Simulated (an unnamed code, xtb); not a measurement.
One start, two levels: [F5Si2]+ (intended: bonds 5 F–Si, 1 Si–Si), torsions set: F1-Si2-Si4-F5 = 90 deg.

```xyz
7

F      1.3057     1.3396    -1.7566
Si     0.0961     0.9005    -0.8774
F     -1.0754     1.8410    -1.3020
Si    -0.0527    -0.7737     0.7485
F      0.3225    -0.1227     2.1123
F     -1.5268    -1.2763     0.7439
F      0.9307    -1.9081     0.3314
```
Charge +1, spin multiplicity 1.

With GFN2-xTB (xtb) the first stationary point (very flat minimum (lowest mode 3i cm⁻¹; its symmetry is not resolved)) lies 0.03 kcal/mol below the start; the intended bonds are there; point group Cs.

**Question.** What does B3LYP (VWN5)/def2-TZVP, restricted in the unnamed code give from the same start?

**Answer.** The same connectivity: the first stationary point (very flat minimum (lowest mode 6i cm⁻¹; its symmetry is not resolved)) lies 4.00 kcal/mol below the start; the intended bonds are there; point group C1, close to Cs.
Bond lengths (Å): F1–Si2 1.544, Si2–F3 1.544, Si2–Si4 2.426, Si4–F5 1.552, Si4–F6 1.551, Si4–F7 1.551; angles (°): F1–Si2–F3 114.1, F1–Si2–Si4 122.9, F3–Si2–Si4 123.0, Si2–Si4–F5 103.5, Si2–Si4–F6 103.8, Si2–Si4–F7 103.8, F5–Si4–F6 114.5, F5–Si4–F7 114.5, F6–Si4–F7 114.6.  Bonds are judged by distance (1.2 times the sum of covalent radii, 1.32 for bridging hydrogen, 1.5 where pieces are held stiffly; atoms across a flat four-ring of two O, N, S or halogen bridges, and doubly bridged s-block atoms, are not joined).
